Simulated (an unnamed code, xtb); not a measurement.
One start relaxed at several levels (xtb for GFN2-xTB, else the unnamed code in def2-TZVP; the unnamed code runs restricted): ClH5O2Si2 (intended: SMILES O[Si](O)([SiH3])Cl), torsions set: H6-O1-Si2-Cl5 = -60 deg, Cl5-Si2-O3-H7 = -60 deg, Cl5-Si2-Si4-H8 = -60 deg.

```xyz
10

O      0.4447     0.9913     1.7707
Si    -0.3958     0.3975     0.3972
O     -0.7274     1.6948    -0.6772
Si     0.8582    -1.1330    -0.6408
Cl    -2.1945    -0.4818     1.0104
H     -0.1706     1.6539     2.1748
H     -1.2089     1.2769    -1.4349
H      1.1398    -2.2400     0.2850
H      2.1218    -0.5168    -1.0716
H      0.1328    -1.6429    -1.8136
```
Charge 0, spin multiplicity 1.

Bonds are judged by distance (1.2 times the sum of covalent radii, 1.32 for bridging hydrogen, 1.5 where pieces are held stiffly; atoms across a flat four-ring of two O, N, S or halogen bridges, and doubly bridged s-block atoms, are not joined).

| level | first stationary point | lowering from it (kcal/mol) | final structure | point group | Cl–Si bonds (Å) | O–Si bonds (Å) | Si–Si bonds (Å) | lowest mode (cm⁻¹) | rough cost (core-s, shared machine) |
|---|---|---|---|---|---|---|---|---|---|
| GFN2-xTB | minimum | 0.0 | same bonds | C1 | 2.054 | 1.616 to 1.633 | 2.293 | 23 | - |
| PBE | minimum | 0.0 | same bonds | C1 | 2.093 | 1.646 to 1.658 | 2.343 | 94 | 200 |
| PBE0 | minimum | 0.0 | same bonds | C1 | ___ | ___ | ___ | 97 | 400 |

Question: Estimate the withheld PBE0 entries.

Answer: 
- PBE0, Cl–Si bonds (Å): 2.074
- PBE0, O–Si bonds (Å): 1.627 to 1.638
- PBE0, Si–Si bonds (Å): 2.333
